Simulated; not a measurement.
Cu(IH)(SH) (C3H5CuN2S). Charge 0, multiplicity 1. Geometry r2SCAN-D4/def2-SVP.

Cartesian coordinates in Å:
```
Cu -0.327 -2.028 0.568
C 0.016 -0.281 0.018
N 0.881 0.152 -0.946
C 0.881 1.526 -1.095
C -0.025 2.001 -0.192
N -0.527 0.890 0.462
H 1.454 -0.491 -1.481
H 1.508 2.046 -1.814
H -0.343 3.016 0.031
H -1.225 0.915 1.196
S -0.686 -4.055 1.164
H -1.608 -3.691 2.090
```

The 6-31G sets use Cartesian d functions.

Problem. Estimate the orbital energies around the gap (eV) with HF/STO-3G, HF/6-31G, PBE-D4/def2-SVP, r2SCAN-D4/def2-TZVP, PBE0-D4/def2-TZVP.

Solution. 
```
orbital  HF/STO-3G  HF/6-31G  PBE-D4/def2-SVP  r2SCAN-D4/def2-TZVP  PBE0-D4/def2-TZVP
 HOMO−5     -11.42    -12.09            -5.50                -6.04              -7.45
 HOMO−4      -9.58    -11.46            -5.17                -5.71              -7.44
 HOMO−3      -8.73    -10.04            -4.89                -5.58              -7.41
 HOMO−2      -8.64     -9.84            -4.87                -5.57              -7.02
 HOMO−1      -6.89     -8.48            -4.66                -5.08              -6.11
   HOMO      -1.98     -7.76            -3.71                -4.31              -5.15
   LUMO       4.18      2.65            -1.16                -1.30              -0.55
 LUMO+1       7.38      2.71            -0.87                -0.88              -0.16
 LUMO+2       7.98      3.58            -0.33                 0.03               0.12
 LUMO+3       8.28      4.23             0.49                 0.29               0.58
 LUMO+4      13.75      4.68             0.93                 1.24               1.45
 LUMO+5      14.16      4.69             1.53                 1.74               1.62
```

Cost: 5 timed runs behind this (inputs of 12 atoms) needed 0.55 to 9.5 s of wall time each (median 1.9 s), on 4 threads of Arm Neoverse V2. Of these: PBE-D4/def2-SVP single point, 1.9 s; r2SCAN-D4/def2-TZVP single point, 7.5 s; PBE0-D4/def2-TZVP single point, 9.5 s. Launch command: `dft run in.yaml --threads 4 --pin off --events-out ev --progress --plain --max-ram 4787MiB`. Each time covers all that its run computed. The hosts were shared with other jobs. The program was a development build.
